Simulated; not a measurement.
Species: Pa II. Configuration: [Rn] 5f2 6d0.5 7s1.5 (fractional occupations, a model configuration).

All-electron calculation, scalar-relativistic Kohn-Sham, SCAN, spin-polarised, spherical densities, finite nucleus; open shells are filled with parallel spins first (spin-orbit coupling, left out, can overturn this in heavy ions); meta-GGA in the generalised Kohn-Sham scheme; Fermi nuclear charge, rms radius 5.6995 fm. Program: a radial shooting solver on a logarithmic mesh with Libxc functionals.

Energy parts (hartree):
part                       energy
total                 -27194.5205
kinetic                31802.8998
electron-nucleus      -68657.2638
Hartree                10123.8111
exchange-correlation    -463.9677

Orbitals (lengths in bohr, moments of r in powers of bohr):
1s up: occ. 1; eigenvalue (hartree) -4153.367; <r^2> 0.0002701
1s down: occ. 1; eigenvalue (hartree) -4153.367; <r^2> 0.0002701
2s up: occ. 1; eigenvalue (hartree) -774.8738; <r^2> 0.004038
2s down: occ. 1; eigenvalue (hartree) -774.8732; <r^2> 0.004038
2p up: occ. 3; eigenvalue (hartree) -646.3979; <r^2> 0.003591
2p down: occ. 3; eigenvalue (hartree) -646.3974; <r^2> 0.003591
3s up: occ. 1; eigenvalue (hartree) -195.6528; <r^2> 0.02584
3s down: occ. 1; eigenvalue (hartree) -195.6474; <r^2> 0.02584
3p up: occ. 3; eigenvalue (hartree) -159.7262; <r^2> 0.02761
3p down: occ. 3; eigenvalue (hartree) -159.7202; <r^2> 0.02761
3d up: occ. 5; eigenvalue (hartree) -127.8570; <r^2> 0.02302
3d down: occ. 5; eigenvalue (hartree) -127.8516; <r^2> 0.02302
4s up: occ. 1; eigenvalue (hartree) -49.96042; <r^2> 0.1197
4s down: occ. 1; eigenvalue (hartree) -49.95551; <r^2> 0.1197
4p up: occ. 3; eigenvalue (hartree) -38.17204; <r^2> 0.1392
4p down: occ. 3; eigenvalue (hartree) -38.16737; <r^2> 0.1392
4d up: occ. 5; eigenvalue (hartree) -26.04643; <r^2> 0.1526
4d down: occ. 5; eigenvalue (hartree) -26.04068; <r^2> 0.1525
4f up: occ. 7; eigenvalue (hartree) -13.17600; <r^2> 0.1540
4f down: occ. 7; eigenvalue (hartree) -13.16720; <r^2> 0.1539
5s up: occ. 1; eigenvalue (hartree) -11.20752; <r^2> 0.5215
5s down: occ. 1; eigenvalue (hartree) -11.19530; <r^2> 0.5212
5p up: occ. 3; eigenvalue (hartree) -7.60443; <r^2> 0.6619
5p down: occ. 3; eigenvalue (hartree) -7.58498; <r^2> 0.6610
5d up: occ. 5; eigenvalue (hartree) -3.72797; <r^2> 0.9342
5d down: occ. 5; eigenvalue (hartree) -3.69174; <r^2> 0.9336
5f up: occ. 2; eigenvalue (hartree) -0.34241; <r^2> 3.034
6s up: occ. 1; eigenvalue (hartree) -1.94603; <r^2> 2.553
6s down: occ. 1; eigenvalue (hartree) -1.93386; <r^2> 2.585
6p up: occ. 3; eigenvalue (hartree) -1.08814; <r^2> 3.950
6p down: occ. 3; eigenvalue (hartree) -1.06794; <r^2> 3.848
6d up: occ. 0.5; eigenvalue (hartree) -0.32346; <r^2> 9.780
7s up: occ. 1; eigenvalue (hartree) -0.37605; <r^2> 14.97
7s down: occ. 0.5; eigenvalue (hartree) -0.31591; <r^2> 17.87

The highest occupied level is 7s down at -8.596 eV. The spin density at the nucleus is 148.0 e/bohr^3 (1s 0.5, 2s -0.6, 3s -3.8, 4s 3.5, 5s -5.0, 6s 28.6, 7s 124.8).

Empty levels of this run are not shown, since the potential may be unsettled where no density lies.

The run behind this needed 0.58 s of wall time on one thread (processor not recorded).
